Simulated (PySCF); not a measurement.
Species: C6H13FGe.
Geometry (PBE0-D3(BJ)/def2-SVP, Å), atoms numbered from 1 in this order:
```
atom  x, y, z in Å
F1     2.9914   -1.3579    1.0099
C2     2.3997   -0.1234    0.8186
Ge3    1.2018   -0.2227   -0.7487
C4    -0.1459   -1.6001   -0.4053
C5    -1.2109   -1.0756    0.5604
C6    -1.8808    0.2276    0.1198
C7    -0.9718    1.4586    0.1159
C8     0.1473    1.4218   -0.9290
H9     1.8374    0.1446    1.7301
H10    3.1886    0.6358    0.6786
H11    2.0633   -0.5289   -1.9919
H12   -0.6077   -1.8762   -1.3682
H13    0.3407   -2.5061   -0.0110
H14   -0.7639   -0.9218    1.5601
H15   -1.9890   -1.8452    0.7035
H16   -2.7350    0.4269    0.7876
H17   -2.3129    0.0916   -0.8894
H18   -1.5921    2.3577   -0.0427
H19   -0.5367    1.5770    1.1256
H20   -0.2844    1.4269   -1.9445
H21    0.7870    2.3161   -0.8581
```

Level: PBE0/pcSseg-1 in PySCF, non-relativistic, on one gas-phase PBE0-D3(BJ)/def2-SVP geometry that isn't relaxed in the solvent. The solvent is an IEF-PCM continuum (Bondi radii, 1.10 Å for H, scaled by 1.2). Only the electrostatic response of the medium enters. Spin–orbit coupling is left out although an atom past zinc is present.

Gas phase at PBE0/pcSseg-1: HOMO -7.66 eV, LUMO 1.02 eV, dipole 2.13 D.

What does the continuum do to the energy, the frontier levels and the dipole at PBE0/pcSseg-1 in chloroform and acetonitrile?

```csv
solvent,ε,E(solvent) − E(gas) (kcal/mol),polarisation term (kcal/mol),distortion of the solute (kcal/mol),HOMO (eV),LUMO (eV),dipole (D)
chloroform,4.711,-2.04,-2.25,0.21,-7.49,1.24,2.52
acetonitrile,35.69,-2.84,-3.27,0.43,-7.45,1.31,2.69
```

Polarisation term: ½ Σ q·V over the induced surface charges. Distortion: the rise of the solute's own energy as its density leaves the gas-phase optimum. From chloroform to acetonitrile the lowering changes by a factor 1.39, Onsager's factor (ε − 1)/(2ε + 1) by 1.35 and ε itself by 7.6.

Which radius a makes the point-dipole formula ΔE = −[(ε − 1)/(2ε + 1)]·μ²/a³ give the value in acetonitrile, with the gas-phase dipole?

μ = 0.837 au and |ΔE| = 0.00453 Eh give a = 2.22 Å; the farthest nucleus lies 3.44 Å from the centroid of the nuclei, so such a sphere wouldn't even hold the nuclei. The formula assumes a rigid point dipole at the centre of a sphere.

Give the dipole vector in the frame of the coordinates (D, pointing from negative to positive charge), gas and acetonitrile.

Gas (-1.44, 1.56, -0.15), solvent (-1.73, 2.06, -0.04). Its length changes by +26 % and its direction by 4°.

Which Mulliken charges (PBE0/pcSseg-1) respond most in acetonitrile (means over atoms taken as equivalent)?

```
  atoms                    environment  gas (e)  solvent (e)  change
     F1                 alkyl fluorine   -0.340       -0.363  -0.023
     C2                 sp3 C–F carbon   -0.074       -0.094  -0.020
    H11                  Ge–H hydrogen   +0.006       -0.013  -0.019
 H9/H10             methylene hydrogen   +0.119       +0.137  +0.018
    Ge3  germanium bonded to 3 C and H   +0.528       +0.543  +0.015
H14/H19             methylene hydrogen   +0.116       +0.123  +0.007
H12/H20             methylene hydrogen   +0.137       +0.143  +0.006
  C4/C8  sp3 carbon bound to germanium   -0.471       -0.477  -0.006
  C5/C7                ring CH2 carbon   -0.232       -0.237  -0.005
     C6                ring CH2 carbon   -0.220       -0.225  -0.005
    H17             methylene hydrogen   +0.113       +0.117  +0.004
    H16             methylene hydrogen   +0.123       +0.126  +0.003
```

Which Mayer bond orders change most in acetonitrile?

```json
{"bond": "F1–C2", "length (Å)": "1.382", "gas": "0.845", "solvent": "0.821", "change": "-0.024"}
{"bond": "C8–Ge3", "length (Å)": "1.962", "gas": "0.938", "solvent": "0.948", "change": "+0.010"}
{"bond": "C8–H20", "length (Å)": "1.103", "gas": "0.935", "solvent": "0.932", "change": "-0.003"}
{"bond": "C8–H21", "length (Å)": "1.102", "gas": "0.943", "solvent": "0.940", "change": "-0.003"}
{"bond": "Ge3–C4", "length (Å)": "1.957", "gas": "0.966", "solvent": "0.968", "change": "+0.002"}
{"bond": "C6–C7", "length (Å)": "1.530", "gas": "1.034", "solvent": "1.036", "change": "+0.002"}
{"bond": "C7–C8", "length (Å)": "1.532", "gas": "1.017", "solvent": "1.019", "change": "+0.002"}
{"bond": "C2–H10", "length (Å)": "1.104", "gas": "0.940", "solvent": "0.938", "change": "-0.002"}
```

Timing: 3 timed runs behind this (PBE0/pcSseg-1 NMR shielding; inputs of 21 atoms) took 50 to 60 s of wall time each, on one thread of Arm Neoverse V2. The hosts were shared, so the times are rough.
